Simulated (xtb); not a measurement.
xtb input (GFN2-xTB):

```bash
xtb mol.xyz --gfn 2 --ohess tight --chrg 0 --uhf 1
```
mol.xyz:
```
13

C     -2.33472923     0.36775253     0.20964370
C     -0.84737957     0.15322196     0.05351761
C     -0.04023510     0.95611428    -0.72100578
C      1.36917899     0.64504045    -0.72203092
C      1.87024952    -0.41545013    -0.00933858
C      0.93184497    -1.12555390     0.68391090
N     -0.30824567    -0.91970387     0.78712335
H     -2.86029613    -0.49281543    -0.15405763
H     -2.59805624     1.21756057    -0.37149299
H     -2.58226364     0.54258921     1.26806947
H     -0.44960141     1.72638437    -1.27502476
H      1.99316488     1.28263856    -1.39669818
H      2.89623414    -0.66576685    -0.02207281
```

Output:

```
-----------------------------------------------------------
     |                   =====================                   |
     |                           x T B                           |
     |                   =====================                   |
     |                         S. Grimme                         |
     |          Mulliken Center for Theoretical Chemistry        |
     |                    University of Bonn                     |
      -----------------------------------------------------------

   xtb is free software: you can redistribute it and/or modify it under
   the terms of the GNU Lesser General Public License as published by
   the Free Software Foundation, either version 3 of the License, or
   (at your option) any later version.

   xtb is distributed in the hope that it will be useful,
   but WITHOUT ANY WARRANTY; without even the implied warranty of
   MERCHANTABILITY or FITNESS FOR A PARTICULAR PURPOSE.  See the
   GNU Lesser General Public License for more details.

   Cite this work as:
   * C. Bannwarth, E. Caldeweyher, S. Ehlert, A. Hansen, P. Pracht,
     J. Seibert, S. Spicher, S. Grimme, WIREs Comput. Mol. Sci., 2020, 11,
     e01493. DOI: 10.1002/wcms.1493

   for GFN2-xTB:
   * C. Bannwarth, S. Ehlert and S. Grimme., J. Chem. Theory Comput., 2019,
     15, 1652-1671. DOI: 10.1021/acs.jctc.8b01176
   for GFN1-xTB:
   * S. Grimme, C. Bannwarth, P. Shushkov, J. Chem. Theory Comput., 2017,
     13, 1989-2009. DOI: 10.1021/acs.jctc.7b00118
   for GFN0-xTB:
   * P. Pracht, E. Caldeweyher, S. Ehlert, S. Grimme, ChemRxiv, 2019, preprint.
     DOI: 10.26434/chemrxiv.8326202.v1
   for GFN-FF:
   * S. Spicher and S. Grimme, Angew. Chem. Int. Ed., 2020, 59, 15665-15673.
     DOI: 10.1002/anie.202004239

   for ALPB and GBSA implicit solvation:
   * S. Ehlert, M. Stahn, S. Spicher, S. Grimme, J. Chem. Theory Comput.,
     2021, 17, 4250-4261. DOI: 10.1021/acs.jctc.1c00471

   for ddCOSMO and CPCM-X implicit solvation:
   * M. Stahn, S. Ehlert, S. Grimme, J. Phys. Chem. A,
     2023, XX, XXXX-XXXX. DOI: 10.1021/acs.jpca.3c04382

   for DFT-D4:
   * E. Caldeweyher, C. Bannwarth and S. Grimme, J. Chem. Phys., 2017,
     147, 034112. DOI: 10.1063/1.4993215
   * E. Caldeweyher, S. Ehlert, A. Hansen, H. Neugebauer, S. Spicher,
     C. Bannwarth and S. Grimme, J. Chem. Phys., 2019, 150, 154122.
     DOI: 10.1063/1.5090222
   * E. Caldeweyher, J.-M. Mewes, S. Ehlert and S. Grimme, Phys. Chem. Chem. Phys.
     2020, 22, 8499-8512. DOI: 10.1039/D0CP00502A

   for sTDA-xTB:
   * S. Grimme and C. Bannwarth, J. Chem. Phys., 2016, 145, 054103.
     DOI: 10.1063/1.4959605

   in the mass-spec context:
   * V. Asgeirsson, C. Bauer and S. Grimme, Chem. Sci., 2017, 8, 4879.
[...]

 * 3 distinct bonds (by element types)

   Z      Z             #   av. dist./Å        max./Å        min./Å
   1 H    6 C           6     1.0838673     1.0888081     1.0775057
   6 C    6 C           4     1.3870279     1.3900398     1.3797105
   6 C    7 N           2     1.3055225     1.3330654     1.2779796

           -------------------------------------------------
          |               Frequency Printout                |
           -------------------------------------------------
 projected vibrational frequencies (cm⁻¹)
eigval :       -0.00    -0.00    -0.00    -0.00     0.00     0.00
eigval :      -34.77   168.62   329.76   363.54   440.15   517.69
eigval :      580.92   649.72   755.00   803.44   866.98   907.65
eigval :      952.59   990.89  1019.07  1096.74  1140.08  1163.34
eigval :     1230.72  1276.81  1390.25  1401.60  1445.78  1458.16
eigval :     1468.02  1505.09  1634.76  3016.87  3030.07  3046.83
eigval :     3049.87  3078.82  3100.72
 reduced masses (amu)
   1: 10.64   2: 11.01   3: 10.86   4: 11.11   5: 10.72   6: 11.37   7:  1.50   8:  9.60
   9:  8.91  10: 10.06  11:  9.99  12: 11.33  13: 11.89  14: 11.23  15:  2.60  16: 10.97
  17:  3.90  18:  3.72  19: 11.48  20:  4.58  21:  4.76  22:  4.49  23:  6.10  24:  2.95
  25:  8.89  26:  9.75  27:  3.71  28:  9.58  29: 10.98  30:  1.59  31:  2.78  32: 10.22
  33: 12.45  34:  1.93  35:  1.46  36:  1.76  37:  1.80  38:  1.85  39:  1.86
 IR intensities (km·mol⁻¹)
   1:  0.47   2:  1.27   3:  0.81   4:  0.18   5:  0.95   6:  0.08   7:  1.07   8:  2.28
Molecule has the following symmetry elements: (sigma)
It seems to be the Cs point group
   9:  1.50  10:  0.09  11:  0.03  12:  3.65  13:  9.70  14:  2.50  15: 12.49  16:  3.45
  17:  0.07  18:  0.15  19: 34.97  20:  0.65  21: 16.72  22:  3.99  23:  1.36  24:  0.65
  25:  4.67  26: 22.84  27:  4.99  28: 21.68  29: 47.59  30:  4.40  31: 21.90  32: 27.06
  33: 62.74  34: 12.72  35: 10.10  36: 20.70  37: 22.05  38: 36.61  39: 33.72
 Raman intensities (Ä⁴*amu⁻¹)
   1:  0.00   2:  0.00   3:  0.00   4:  0.00   5:  0.00   6:  0.00   7:  0.00   8:  0.00
   9:  0.00  10:  0.00  11:  0.00  12:  0.00  13:  0.00  14:  0.00  15:  0.00  16:  0.00
  17:  0.00  18:  0.00  19:  0.00  20:  0.00  21:  0.00  22:  0.00  23:  0.00  24:  0.00
  25:  0.00  26:  0.00  27:  0.00  28:  0.00  29:  0.00  30:  0.00  31:  0.00  32:  0.00
  33:  0.00  34:  0.00  35:  0.00  36:  0.00  37:  0.00  38:  0.00  39:  0.00
 output can be read by thermo (or use thermo option).
 writing <g98.out> molden fake output.
 recommended (thermochemical) frequency scaling factor: 1.0
           -------------------------------------------------
          |             Thermodynamic Functions             |
           -------------------------------------------------

cs  symmetry found (for desy threshold:  0.10E+00) used in thermo

          ...................................................
          :                      SETUP                      :
          :.................................................:
          :  # frequencies                          32      :
          :  # imaginary freq.                       1      :
          :  linear?                             false      :
          :  only rotor calc.                    false      :
          :  symmetry                               cs      :
          :  rotational number                       1      :
          :  scaling factor                  1.0000000      :
          :  rotor cutoff                   50.0000000 cm⁻¹ :
          :  imag. cutoff                  -20.0000000 cm⁻¹ :
          :.................................................:

    mode    ω/cm⁻¹     T·S(HO)/kcal·mol⁻¹    T·S(FR)/kcal·mol⁻¹   T·S(vib)
   ------------------------------------------------------------------------
       1    168.62    -0.73070 ( 99.23%)    -0.69626 (  0.77%)    -0.73043
   ------------------------------------------------------------------------

   temp. (K)  partition function   enthalpy   heat capacity  entropy
                                   cal/mol     cal/K/mol   cal/K/mol   J/K/mol
 298.15  VIB   4.26                 1672.247     14.920      8.487
         ROT  0.154E+06              888.752      2.981     26.716
         INT  0.655E+06             2561.000     17.900     35.202
         TR   0.855E+27             1481.254      4.968     39.455
         TOT                        4042.2538    22.8686    74.6578   312.3681

       T/K    H(0)-H(T)+PV         H(T)/Eh          T*S/Eh         G(T)/Eh
   ------------------------------------------------------------------------
    298.15    0.644174E-02    0.106409E+00    0.354723E-01    0.709366E-01
   ------------------------------------------------------------------------

         :::::::::::::::::::::::::::::::::::::::::::::::::::::
         ::                  THERMODYNAMIC                  ::
         :::::::::::::::::::::::::::::::::::::::::::::::::::::
         :: total free energy         -18.653455219426 Eh   ::
         ::.................................................::
         :: total energy              -18.724391827359 Eh   ::
         :: zero point energy           0.099967186549 Eh   ::
         :: G(RRHO) w/o ZPVE           -0.029030578616 Eh   ::
         :: G(RRHO) contrib.            0.070936607934 Eh   ::
         :::::::::::::::::::::::::::::::::::::::::::::::::::::
imag cut-off (cm-1) :    5.00
 found            1  significant imaginary frequency
 writing imag mode distorted coords to xtbhess.xyz
 for further optimization.

optimized geometry written to: xtbopt.xyz

           -------------------------------------------------
          | TOTAL ENERGY              -18.724391827359 Eh   |
Note: The following floating-point exceptions are signalling: IEEE_UNDERFLOW_FLAG IEEE_DENORMAL
normal termination of xtb
          | TOTAL ENTHALPY            -18.617982899406 Eh   |
          | TOTAL FREE ENERGY         -18.653455219426 Eh   |
          | GRADIENT NORM               0.000135977218 Eh/α |
          | HOMO-LUMO GAP               1.737289898619 eV   |
           -------------------------------------------------

------------------------------------------------------------------------
------------------------------------------------------------------------
 total:
 SCF:
 ANC optimizer:
 analytical hessian:
```
